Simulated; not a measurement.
Results of a calculation; reference values are marked as such.
Minus the highest occupied eigenvalue as an estimate of the ionisation energy, Rf to Rf13+. The LB94 potential has the -1/r tail that LDA and GGA lack but no energy functional. Level of theory: scalar-relativistic Kohn-Sham, LB94 model potential, spin-polarised, spherical densities, finite nucleus; open shells are filled with parallel spins first (spin-orbit coupling, left out, can overturn this in heavy ions); Fermi nuclear charge, rms radius 5.95 fm (estimated from 0.836 A^(1/3) + 0.57 fm) (a radial shooting solver on a logarithmic mesh with Libxc functionals).

| species | configuration | HOMO | -e(HOMO) (eV) | <r> (bohr) | IE, NIST (eV) | kind |
|---|---|---|---|---|---|---|
| Rf | [Rn] 5f14 6d2 7s2 | 6d up | 6.398 | 2.56 | 6.02 | theory |
| Rf+ | [Rn] 5f14 6d1 7s2 | 6d up | 14.787 | 2.30 | 14.35 | theory |
| Rf2+ | [Rn] 5f14 7s2 | 7s | 25.735 | 2.72 | 23.84 | theory |
| Rf3+ | [Rn] 5f14 7s1 | 7s up | 34.379 | 2.61 | 31.87 | theory |
| Rf4+ | [Rn] 5f14 | 5f | 65.647 | 0.928 | 64 | theory |
| Rf5+ | [Rn] 5f13 | 5f down | 84.951 | 0.904 | 77 | theory |
| Rf6+ | [Rn] 5f12 | 5f down | 105.32 | 0.882 | 102 | theory |
| Rf7+ | [Rn] 5f11 | 5f down | 126.66 | 0.863 | 119 | theory |
| Rf8+ | [Rn] 5f10 | 5f down | 148.91 | 0.845 | 146 | theory |
| Rf9+ | [Rn] 5f9 | 6p down | 169.70 | 1.27 | 169 | theory |
| Rf10+ | [Rn] 5f8 | 6p down | 189.22 | 1.24 | 193 | theory |
| Rf11+ | [Rn] 5f7 | 6p down | 209.23 | 1.22 | 225 | theory |
| Rf12+ | [Rn] 5f6 | 6p down | 230.40 | 1.20 | 244 | theory |
| Rf13+ | [Rn] 5f5 | 6p down | 252.09 | 1.17 | 275 | theory |

Reference values: NIST Atomic Spectra Database (exp. = measured, semi-emp. = semi-empirical, theory = theoretical value adopted there). Open shells are spherical and high-spin; term and fine-structure splittings are not resolved. Spin-orbit splitting is averaged out at the scalar-relativistic level.

Time and hardware: 14 timed runs behind this took 0.4 to 5.6 s of wall time each (median 0.45 s), on one thread (processor not recorded).
